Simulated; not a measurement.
`N#[C][GeH]([Cl])[Cl]` + `N=C=O` → `O=C=[N][GeH]([Cl])[Cl]` + `C#N` at 298.15 K and 1 bar (ligand exchange at a Ge–C bond).

Isolated molecules relaxed with PBE0-D4/def2-TZVP; ΔE leaves out vibrations. CCSD(T)/CBS is the MP2 limit (def2-TZVPP, def2-QZVPP) plus CCSD(T) − MP2 in def2-TZVPP, frozen cores. This one scheme is used for every species. For Ge outer-core shells are correlated without core-valence functions, which leaves a few kJ/mol of doubt a bond. Scalar relativity is left out up to krypton. Each species was taken in one conformer, which may not be the lowest.

```csv
species,CCSD(T)/CBS energy (Eh),H − E (kJ/mol),S (J/(mol·K))
`N#[C][GeH]([Cl])[Cl]`,-3089.08561,70.3,353.5
`N=C=O`,-168.51995,67.5,238.3
`O=C=[N][GeH]([Cl])[Cl]`,-3164.30040,87.4,385.6
`C#N`,-93.32098,52.4,201.2
```

H − E and S are ideal-gas, rigid-rotor, harmonic terms from PBE0-D4/def2-TZVP, for one conformer and one mirror image of each species. 1 Eh = 2625.50 kJ/mol, R = 8.31446 J/(mol·K).

By hand: ΔE, ΔH, ΔS and ΔG.

ΔE = (-3164.30040) + (-93.32098) − (-3089.08561) − (-168.51995) = -0.01582 Eh = -41.5 kJ/mol. Δ(H − E) = 87.4 + 52.4 − 70.3 − 67.5 = 2.0, so ΔH = -39.5 kJ/mol. ΔS = 385.6 + 201.2 − 353.5 − 238.3 = -5.0 J/(mol·K). ΔG = -39.5 − 298.15 × (-5.0)/1000 = -38.0 kJ/mol.

By hand: the equilibrium constant, and the temperature at which ΔG would vanish if ΔH and ΔS stayed fixed.

log₁₀ K = −ΔG/(RT ln 10) = 6.7. ΔG = 0 at ΔH/ΔS = 7900 K, far beyond where these terms or the molecules hold.

The number of gas molecules stays the same, so ΔS is small and ΔH decides. A doubt of 5 kJ/mol in ΔE shifts log₁₀ K by 0.9 here. Other conformers and mirror images would add mixing entropy, several J/(mol·K) or more a flexible species. Modes under 60 cm⁻¹, often nearly free rotors, make the harmonic entropy too high. These are equilibria of isolated gas molecules and say nothing of rates. Largest T1 diagnostic: 0.018 (customary marks: 0.02 for closed shells, 0.045 for open ones).

Wall-clock times of runs on species here (3 to 7 atoms): PBE0-D4/def2-TZVPP single point (4 runs), 0.3 to 3.2 s each on 2 to 4 threads; MP2/def2-QZVPP single point (2 runs), 6 to 17 s each on 4 threads; CCSD(T)/def2-TZVPP single point (4 runs), 0.6 s to 2.6 min each on 2 to 4 threads; PBE0-D4/def2-TZVP vibrational analysis (4 runs), 3.6 s to 2.1 min each on 2 to 4 threads. They ran on AMD EPYC 7B13 or AMD EPYC 9R45 (where recorded). Some hosts were shared, so the times are rough. The program was a development build.
